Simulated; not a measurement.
Species: the rubidium ion Rb2+. Configuration: [Ar] 3d10 4s2 4p5 (the NIST ground configuration). All-electron calculation, scalar-relativistic Kohn-Sham, SCAN, spin-polarised, spherical densities, finite nucleus; open shells are filled with parallel spins first (spin-orbit coupling, left out, can overturn this in heavy ions); meta-GGA in the generalised Kohn-Sham scheme; Fermi nuclear charge, rms radius 4.2036 fm. Program: a radial shooting solver on a logarithmic mesh with Libxc functionals.

Local quantities along the radius. ELF = 1/(1 + alpha^2) is the electron localisation function; alpha = (tau - tau_W)/tau_unif compares the Pauli kinetic energy density with that of the uniform gas (summed over spins). tau is taken from the large components.

```
   r/bohr * ELF (the largest magnitude, 1, reaches the edge; | marks zero)
 0.002065 |                                                      *
 0.002385 |                                                      *
 0.002732 |                                                      *
 0.003155 |                                                      *
 0.003615 |                                                      *
 0.004175 |                                                      *
 0.004783 |                                                      *
 0.005524 |                                                      *
 0.006328 |                                                      *
 0.007308 |                                                      *
 0.008373 |                                                      *
 0.009593 |                                                      *
  0.01108 |                                                      *
  0.01269 |                                                      *
  0.01466 |                                                      *
  0.01679 |                                                      *
   0.0194 |                                                     *
  0.02222 |                                                     *
  0.02566 |                                                    *
   0.0294 |                                                  *
  0.03395 |                                             *
   0.0389 |                                      *
  0.04493 |                           *
  0.05147 |                    *
  0.05897 |                *
   0.0681 |                *
  0.07802 |                     *
  0.09011 |                             *
   0.1032 |                                    *
   0.1192 |                                         *
   0.1366 |                                          *
   0.1578 |                                        *
   0.1807 |                                *
   0.2087 |                     *
   0.2391 |              *
    0.274 |              *
   0.3164 |                       *
   0.3625 |                                 *
   0.4186 |                                        *
   0.4796 |                                          *
   0.5539 |                                        *
   0.6346 |                                   *
   0.7329 |                       *
   0.8397 |             *
   0.9697 |          *
    1.111 |                 *
    1.283 |                                 *
     1.47 |                                           *
    1.684 |                                             *
    1.945 |                                            *
    2.228 |                                       *
    2.574 |                             *
    2.948 |                *
    3.405 |     *
    3.901 |*
    4.505 *
    5.162 *
    5.961 *
```

On this mesh the ELF has minima near r = 0.059, 0.24, 0.97 bohr, which separate the shells, and maxima near 0.14 (0.78), 0.48 (0.78), 1.7 (0.84).

Run time: the run behind this took 0.31 s of wall time on one thread (processor not recorded).
